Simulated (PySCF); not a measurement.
PySCF was given this input:
```python
from pyscf import gto, scf, dft

mol = gto.M(
    atom='''
C     1.47636091    0.46690084    0.43656209
O     0.67912262    0.16234169   -0.62321348
C    -0.43280872   -0.65426045   -0.34422677
C    -1.53589260    0.10514891    0.39027090
H     2.33584498    1.04898782    0.16980171
H     1.50487155   -0.20483374    1.27848841
H    -0.12026787   -1.52387992    0.25181567
H    -0.79348822   -1.00042701   -1.31669844
H    -1.86163835    0.95462183   -0.20442846
H    -1.16166216    0.47186307    1.34336563
H    -2.38259847   -0.55180144    0.56772592
''',
    basis='sto-3g',
    spin=1,
    verbose=4,
)

mf = dft.UKS(mol)
mf.xc = 'wb97x'
mf.kernel()
```

### Question
What does this run give for the <S^2>, HOMO energy, dipole moment, total energy, number of basis functions, Mulliken (on the basis functions themselves) charges in atom order?

### Answer

<S^2>: 0.752
HOMO energy: -4.65 eV
dipole moment: 1.32 D
total energy: -191.1942 Eh
number of basis functions: 27
Mulliken (on the basis functions themselves) charges in atom order: C1 -0.11, O2 -0.18, C3 -0.02, C4 -0.23, H5 0.07, H6 0.05, H7 0.08, H8 0.09, H9 0.09, H10 0.08, H11 0.08

These values belong to the state on which the SCF converged, which isn't shown to be the lowest.
